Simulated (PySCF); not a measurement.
Mayer bond orders and bond lengths

Compound: Cd(OH)2 (singlet state).
Geometry (PBE0-D3(BJ)/def2-SVP, Å), atoms numbered from 1 in this order:
```
atom  x, y, z in Å
Cd1    0.0036   -0.0042    0.0018
O2    -0.0067    0.0436    1.9611
H3    -0.4007    0.8585    2.2922
O4    -0.0010   -0.0464   -1.9574
H5     0.4047   -0.8515   -2.2978
```

Bond orders from the PBE0/pcSseg-1 (def2-TZVP on Cd) density (PySCF). Geometry: PBE0-D3(BJ)/def2-SVP; no solvent, vibrations or thermal averaging. Atoms past krypton carry effective core potentials; spin–orbit coupling is left out.

(1) Set the Mayer orders of the bonds beside their lengths.

(2) Sum the orders of all bonds at each heavy atom with more than one neighbour.

## Answers

(1) 
| bond | length (Å) | Mayer order |
| --- | --- | --- |
| Cd1–O2 | 1.960 | 0.880 |
| Cd1–O4 | 1.960 | 0.880 |
| O2–H3 | 0.964 | 0.930 |
| O4–H5 | 0.964 | 0.930 |

(2) Cd1 1.760, O2 1.810, O4 1.810. Orders between atoms that aren't bonded are not in these sums.

The Mayer order sums products of elements of PS (density times overlap matrix) between the two atoms' basis functions, so it depends on the basis set.

The run behind these numbers computed NMR shieldings as well. The run took 6.7 s on one thread, x86-64 server, shared host.
